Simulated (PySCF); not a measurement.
Someone meant to run PBE0/cc-pVDZ, IEF-PCM(water) (PySCF) on H₃As, charge -1, doublet, at the geometry of the source list (a state made from the parent by changing its charge; the spin is typed, not shown lowest).

The PySCF input:
```python
from pyscf import gto, scf, dft, solvent

mol = gto.Mole()
mol.atom = '''
    As    0.008800   -0.006900    0.656000
    H    -0.712800   -0.981800   -0.219600
    H    -0.500400    1.109100   -0.200300
    H     1.204400   -0.120400   -0.236100
'''
mol.basis = 'cc-pvdz'
mol.charge = -1
mol.spin = 1
mol.verbose = 4
mol.build()

mf = dft.UKS(mol)
mf.xc = 'pbe0'
mf.PCM()
mf.kernel()
```

It wrote (shortened):

```
PySCF version 2.14.0

[INPUT] verbose = 4
[INPUT] num. atoms = 4
[INPUT] num. electrons = 37
[INPUT] charge = -1
[INPUT] spin (= nelec alpha-beta = 2S) = 1
[INPUT] symmetry False subgroup None
[INPUT] Mole.unit = angstrom
[INPUT] Symbol           X                Y                Z      unit          X                Y                Z       unit  Magmom
[INPUT]  1 As     0.008800000000  -0.006900000000   0.656000000000 AA    0.016629589896  -0.013039110259   1.239660337715 Bohr   0.0
[INPUT]  2 H     -0.712800000000  -0.981800000000  -0.219600000000 AA   -1.346996781590  -1.855333109098  -0.414983856954 Bohr   0.0
[INPUT]  3 H     -0.500400000000   1.109100000000  -0.200300000000 AA   -0.945618952732   2.095895244755  -0.378512142750 Bohr   0.0
[INPUT]  4 H      1.204400000000  -0.120400000000  -0.236100000000 AA    2.275986144426  -0.227523025398  -0.446164338010 Bohr   0.0

nuclear repulsion = 35.774507272645
number of shells = 15
number of NR pGTOs = 98
number of NR cGTOs = 42
basis = cc-pvdz
ecp = {}

******** <class 'pyscf.dft.uks.UKS'> ********
method = UKS
initial guess = minao
damping factor = 0
level_shift factor = 0
DIIS = <class 'pyscf.scf.diis.CDIIS'>
diis_start_cycle = 1
diis_space = 8
diis_damp = 0
SCF conv_tol = 1e-09
SCF conv_tol_grad = None
SCF max_cycles = 50
direct_scf = True
direct_scf_tol = 1e-13
number electrons alpha = 19  beta = 18
XC library pyscf.dft.libxc version 7.1.2
    S. Lehtola, C. Steigemann, M. J. T. Oliveira, and M. A. L. Marques,  SoftwareX 7, 1–5 (2018)
XC functionals = pbe0
    C. Adamo and V. Barone,  J. Chem. Phys. 110, 6158 (1999)
    M. Ernzerhof and G. E. Scuseria,  J. Chem. Phys. 110, 5029 (1999)
radial grids:
    Treutler-Ahlrichs [JCP 102, 346 (1995); DOI:10.1063/1.469408] (M4) radial grids

becke partition: Becke, JCP 88, 2547 (1988); DOI:10.1063/1.454033
pruning grids: <function nwchem_prune>
grids dens level: 3
symmetrized grids: False
atomic radii adjust function: <function treutler_atomic_radii_adjust>
small_rho_cutoff = 0
Set gradient conv threshold to 3.16228e-05
tot grids = 49848
init E= -2236.51573466001

cycle= 1 E= -2237.20951520508  delta_E= -0.694  |g|= 0.175  |ddm|= 2.72
cycle= 2 E= -2237.22621118742  delta_E= -0.0167  |g|= 0.146  |ddm|= 1.47
cycle= 3 E= -2237.24015800333  delta_E= -0.0139  |g|= 0.0119  |ddm|= 0.426
cycle= 4 E= -2237.24023196743  delta_E= -7.4e-05  |g|= 0.00254  |ddm|= 0.0333
cycle= 5 E= -2237.24023842936  delta_E= -6.46e-06  |g|= 0.0011  |ddm|= 0.0121
cycle= 6 E= -2237.24024014371  delta_E= -1.71e-06  |g|= 0.000321  |ddm|= 0.0191
cycle= 7 E= -2237.24024062277  delta_E= -4.79e-07  |g|= 0.000166  |ddm|= 0.0122
cycle= 8 E= -2237.24024101334  delta_E= -3.91e-07  |g|= 0.00016  |ddm|= 0.0143
cycle= 9 E= -2237.24024148189  delta_E= -4.69e-07  |g|= 0.000121  |ddm|= 0.0193
cycle= 10 E= -2237.24024201903  delta_E= -5.37e-07  |g|= 9.89e-05  |ddm|= 0.0262
cycle= 11 E= -2237.24024220024  delta_E= -1.81e-07  |g|= 0.0001  |ddm|= 0.00705
cycle= 12 E= -2237.24024201611  delta_E= 1.84e-07  |g|= 9.69e-05  |ddm|= 0.00673
cycle= 13 E= -2237.24024092048  delta_E= 1.1e-06  |g|= 6.68e-05  |ddm|= 0.0518
cycle= 14 E= -2237.24024039718  delta_E= 5.23e-07  |g|= 2.23e-05  |ddm|= 0.0558
cycle= 15 E= -2237.24024036003  delta_E= 3.72e-08  |g|= 7.36e-06  |ddm|= 0.0158
cycle= 16 E= -2237.24024035896  delta_E= 1.07e-09  |g|= 3.6e-06  |ddm|= 0.00374
cycle= 17 E= -2237.24024035902  delta_E= -5.18e-11  |g|= 7.14e-07  |ddm|= 0.000416
Extra cycle  E= -2237.24024035901  delta_E= 9.09e-13  |g|= 4.99e-07  |ddm|= 1.11e-05
converged SCF energy = -2237.24024035901  <S^2> = 0.7529692  2S+1 = 2.002967
```

Q: Why isn't this the intended calculation, and what should change?

A: mf.PCM() returns a new object, which wasn't kept. The run ends without an error, but with the wrong result: -2237.24024 Eh against -2237.34440 Eh for the correct input (65.4 kcal/mol). Mend: mf = mf.PCM().
```diff
 mf.xc = 'pbe0'
-mf.PCM()
+mf = mf.PCM()
+mf.with_solvent.method = 'IEF-PCM'
+mf.with_solvent.eps = 78.3553
 mf.kernel()
```
